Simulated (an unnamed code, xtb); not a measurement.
# Two structures of C2H5B2Na

Structure a: a singlet given by its coordinates. Structure b: a singlet given by its coordinates. Both are isolated molecules in the gas phase, relaxed with B3LYP-D3(BJ)/def2-SVP.

a (Å):

```xyz
10

C    -1.0155   -0.3968   -1.0742
C     0.1453    1.6317   -0.5817
B    -0.5081    0.3370    0.1386
B     0.1113    0.4175   -1.6524
Na   -2.3530    1.5074   -1.4508
H    -1.4150   -1.3972   -1.2574
H    -0.2878   -0.0602    1.2634
H     1.1141    2.0180   -0.2292
H    -0.4851    2.5257   -0.7595
H     0.9892    0.1057   -2.4293
```

Close contacts (Å): C1–B3 1.51, C1–B4 1.51, C1–Na5 2.36, C2–B3 1.62, C2–B4 1.62, C2–Na5 2.65, B3–B4 1.90, B3–Na5 2.70, B4–Na5 2.70, C1–H6 1.09, C2–H8 1.10, C2–H9 1.11, B3–H7 1.21, B4–H10 1.21, Na5–H9 2.24.

b (Å):

```yaml
atoms:
  - { symbol: C, position_ang: [-0.2075, 0.4994, 0.5518] }
  - { symbol: C, position_ang: [-0.2312, -0.2984, -2.1987] }
  - { symbol: B, position_ang: [-0.8488, -0.4085, 1.5436] }
  - { symbol: B, position_ang: [-0.1466, 0.2220, -0.8677] }
  - { symbol: Na, position_ang: [-1.3841, -2.0212, -0.7992] }
  - { symbol: H, position_ang: [-1.3863, -1.4831, 1.2258] }
  - { symbol: H, position_ang: [-0.9113, -0.1983, 2.7342] }
  - { symbol: H, position_ang: [0.2418, 1.4268, 0.9328] }
  - { symbol: H, position_ang: [0.6235, -0.7991, -2.6718] }
  - { symbol: H, position_ang: [-0.9779, 0.0747, -2.9116] }
```

Close contacts (Å): C1–B3 1.49, C1–B4 1.45, C2–B4 1.43, C2–Na5 2.50, B3–Na5 2.89, B4–Na5 2.56, C1–H8 1.10, C2–H9 1.10, C2–H10 1.10, B3–H6 1.24, B3–H7 1.21, Na5–H6 2.10.

Task: Estimate E(b) − E(a) at the level CCSD(T)/def2-SVP + ΔMP2/def2-TZVPP.

Result: Calculated at CCSD(T)/def2-SVP + ΔMP2/def2-TZVPP: E(b) − E(a) = +0.321 eV, so structure a lies lower.

How the difference moves with the method:

| level | geometry | E(b) − E(a) (eV) | departure from the last row (eV) | job, with rough time for the two |
| --- | --- | --- | --- | --- |
| B3LYP-D3(BJ)/def2-SVP | B3LYP-D3(BJ)/def2-SVP | +0.097 | −0.224 | optimisation, 36 s |
| HF/def2-SVP | B3LYP-D3(BJ)/def2-SVP | +0.039 | −0.282 | part of the CCSD(T) run |
| MP2/def2-SVP | B3LYP-D3(BJ)/def2-SVP | +0.521 | +0.200 | part of the CCSD(T) run |
| CCSD(T)/def2-SVP | B3LYP-D3(BJ)/def2-SVP | +0.430 | +0.109 | single point |
| CCSD(T)/def2-SVP + ΔMP2/def2-TZVPP | B3LYP-D3(BJ)/def2-SVP | +0.321 |  | single point, 24 s |

None of the levels shown reverses the order. The largest departure from CCSD(T)/def2-SVP + ΔMP2/def2-TZVPP is that of HF/def2-SVP, 0.282 eV. Levels run at GFN2-xTB geometries aren't shown. The last row adds to CCSD(T) the change of the MP2 difference between the two basis sets, here −0.109 eV.

With harmonic frequencies from B3LYP-D3(BJ)/def2-SVP (ideal gas, rigid rotor, one conformer each, 298.15 K, 1 atm): on the last row, ΔE + ΔZPE = +0.267, ΔH = +0.295, ΔG = +0.226 eV.

The correlated steps freeze 5 core orbitals; the last core shell of Na is correlated, in a basis made for valence electrons. Codes used: unnamed code; the last row on 2 threads of Arm Neoverse V1 on a shared host.

Timing: 14 timed runs behind this (inputs of 10 atoms), on 2 threads of Arm Neoverse V1. The machines were shared, and the unnamed code was a development build.
